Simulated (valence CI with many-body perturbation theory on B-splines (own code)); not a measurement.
## At⁵⁴⁺: input, log and results

Computed by relativistic CI+MBPT: three valence electrons over a frozen Dirac-Fock core [Ar] 3d10, radial functions for each j: 6 s, 6 p, 5 d, 3 f, 1 g, with the one-electron correlation potential Σ1 (screened to all orders), the two-electron term Σ2, the three-electron term Σ3, Breit, model QED; selected single and double excitations, second order for the rest, scaled by the run's own slope (own B-spline code, finite nucleus).

Command, and the settings that its task file holds:

```sh
python run_cv.py task.json out
```

```
atom At  Z=85  mass_number=210  rms_radius_fm=5.5391
core [Ar] 3d10
valence 4s2 4p1
avg = 1
basis = S
breit = 1
cap = 10000
capref = 1200
cscale = 1
de = 0.0
dress = 0
eps = 2e-07
extrap = 1
h = 0.27
hh = 1
l2 = 3
lcore = 6
maxit = 60
n2 = 5
natural = 1
nlev = 20
nno = [3, 3, 3, 2, 1]
nroot = 26
nsp = [3, 3, 2, 1, 0]
pt2 = 1
qed = 1
rpa = 1
s1 = 1
s2 = 1
s3 = 1
screen = 1
tol = 2e-05
whole = 1
```

It took 35 s on 1 thread of Arm Neoverse N1, with other jobs on the host.

Log. The first blocks belong to the next ion, which gives the ionisation energy. Fields: 2J, parity (1 odd), roots, reference size, generating configurations, candidates as configurations/state functions, variational space P, stored matrix elements, Davidson steps; e2 is the range of second-order energies in hartree. The first line gives the box (bohr), its intervals, the orbitals and the steps of their self-consistent field. Window is the range of levels sought, series limit the energy at which the first omitted orbital would enter, core excitation an estimate of the first excitation out of the core, left out the lowest levels not solved, and shifts from estimates the range by which levels moved from their first estimate, all in cm⁻¹.

```
rmax 2.1 intervals 55 orbitals 36 references ['4s2 4p', '4s 4p2', '4s2 4d', '4s2 4f', '4p3'] scf 2 t 1.7
2J=0 par=0 roots 2 ref 15 generators 2 cand 92/92 P 103/103 nnz 0 it 0
2J=0 par=0 roots 2 ref 15 generators 4 cand 4/4 P 106/106 nnz 0 it 0
   second order: generators 6 cand 1/1 e2 -0.00000 -0.00000
reference levels 487, estimated 51, window 4655685 1/cm; series limit 13405038, core excitation 18616175
2J=1 par=1 roots 3 ref 30 generators 6 cand 351/528 P 799/1183 nnz 0 it 0
2J=1 par=1 roots 3 ref 30 generators 11 cand 571/864 P 820/1219 nnz 0 it 0
   second order: generators 12 cand 705/1063 e2 -0.00001 -0.00000
2J=1 par=0 roots 3 ref 38 generators 6 cand 612/908 P 557/813 nnz 0 it 0
2J=1 par=0 roots 3 ref 38 generators 9 cand 607/902 P 602/873 nnz 0 it 0
   second order: generators 14 cand 927/1417 e2 -0.00002 -0.00001
2J=3 par=1 roots 6 ref 49 generators 8 cand 336/750 P 1039/2090 nnz 0 it 1
2J=3 par=1 roots 6 ref 49 generators 17 cand 792/1795 P 1080/2193 nnz 0 it 4
   second order: generators 20 cand 751/1692 e2 -0.00003 -0.00001
2J=3 par=0 roots 5 ref 59 generators 9 cand 807/1797 P 811/1625 nnz 0 it 3
2J=3 par=0 roots 5 ref 59 generators 14 cand 805/1794 P 868/1736 nnz 0 it 5
   second order: generators 21 cand 948/2140 e2 -0.00003 -0.00001
2J=5 par=0 roots 4 ref 61 generators 7 cand 894/2396 P 962/2044 nnz 0 it 2
2J=5 par=0 roots 4 ref 61 generators 14 cand 894/2396 P 1004/2165 nnz 0 it 4
   second order: generators 19 cand 852/2275 e2 -0.00002 -0.00001
2J=5 par=1 roots 4 ref 49 generators 7 cand 589/1546 P 1037/2262 nnz 0 it 2
2J=5 par=1 roots 4 ref 49 generators 14 cand 819/2156 P 1088/2424 nnz 0 it 4
   second order: generators 23 cand 978/2560 e2 -0.00002 -0.00001
2J=7 par=1 roots 2 ref 42 generators 5 cand 702/1812 P 754/1595 nnz 0 it 1
2J=7 par=1 roots 2 ref 42 generators 9 cand 702/1812 P 795/1719 nnz 0 it 4
   second order: generators 16 cand 1100/2867 e2 -0.00002 -0.00001
left out: unestimated 6835666, estimated 5405400, shifts from estimates -5 to 0
operators 3.1
```

The Davidson iterations converged.

The last digits are not significant, and no measured levels were compared; by estimate large intervals hold to a few tenths of a per cent, small ones and those within an open d or f shell to about a per cent.

```
Valence energy                            : -390.1633 hartree
Ionisation energy                         : 3389.3 eV (NIST: 3388 ± 5 eV (theoretical))
Reference configurations for the orbitals : 4s2 4p, 4s 4p2, 4s2 4d, 4s2 4f, 4p3
Radial orbitals                           : 36
Box radius                                : 2.084 bohr
Largest variational space                 : 2424
Lowest levels                             : (4s^2 4p1/2) J=1/2 0.000, (4s 4p1/2^2) J=1/2 9.306, (4s^2 4p3/2) J=3/2 15.146, (4s 4p1/2 4p3/2) J=3/2 [a] 23.199, (4s 4p1/2 4p3/2) J=5/2 23.977, (4s 4p1/2 4p3/2) J=3/2 [b] 25.037, (4s 4p1/2 4p3/2) J=1/2 25.212, (4s^2 4d3/2) J=3/2 29.961, (4s^2 4d5/2) J=5/2 32.968, (4p1/2^2 4p3/2) J=3/2 34.300, (4s 4p1/2 4d3/2) J=3/2 [a] 37.291, (4s 4p1/2 4d3/2) J=5/2 38.001, (4s 4p3/2^2) J=5/2 38.862, (4s 4p1/2 4d3/2) J=1/2 39.166 Ry
```

Levels are named by their leading jj configuration (3d3/2^4 stands for four electrons in 3d with j = 3/2), which in mixed levels can hold well under half, so a name can repeat and another be missing. Letters in brackets count levels of one name in rising energy.
